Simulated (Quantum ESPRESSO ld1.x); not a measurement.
Problem. Species: At XLVIII. Configuration: [Ar] 3d10 4s1 4p6 4d2 5d1 (not the ground configuration). Calculated with ld1.x of Quantum ESPRESSO 7.5: Dirac Kohn-Sham, PW91, spin-unpolarised, spherical densities, point nucleus; open shells are shared between the two j in proportion to 2j + 1. Some entries of the table are withheld. Estimate them.

orbital,occ.,eigenvalue (Ry),r(max) (bohr)
1s1/2,2,-7215.26,0.0093
2s1/2,2,-1450.69,0.054
2p1/2,2,-1401.92,0.040
2p3/2,4,-1210.48,0.048
3s1/2,2,-480.697,0.152
3p1/2,2,-459.186,0.142
3p3/2,4,-414.732,0.157
3d3/2,4,-380.639,0.123
3d5/2,6,-371.209,0.126
4s1/2,1,-222.323,0.325
4p1/2,2,-212.879,(1)
4p3/2,4,-198.413,(2)
4d3/2,0.8,-183.758,(3)
4d5/2,1.2,-180.702,(4)
4f5/2,0,-163.796,0.271
4f7/2,0,-162.865,0.273
5s1/2,0,-127.190,0.584
5p1/2,0,(5),(6)
5p3/2,0,(7),(8)
5d3/2,0.4,-109.329,(9)
5d5/2,0.6,-107.964,(10)
6d3/2,0,-72.9740,0.982
6d5/2,0,-72.2297,0.997

Solution. 
(1) 4p1/2 r(max) (bohr): 0.320
(2) 4p3/2 r(max) (bohr): 0.344
(3) 4d3/2 r(max) (bohr): 0.328
(4) 4d5/2 r(max) (bohr): 0.333
(5) 5p1/2 eigenvalue (Ry): -122.643
(6) 5p1/2 r(max) (bohr): 0.584
(7) 5p3/2 eigenvalue (Ry): -116.349
(8) 5p3/2 r(max) (bohr): 0.617
(9) 5d3/2 r(max) (bohr): 0.617
(10) 5d5/2 r(max) (bohr): 0.622

The calculation behind this took 1.4 s of wall time on one thread (processor not recorded).
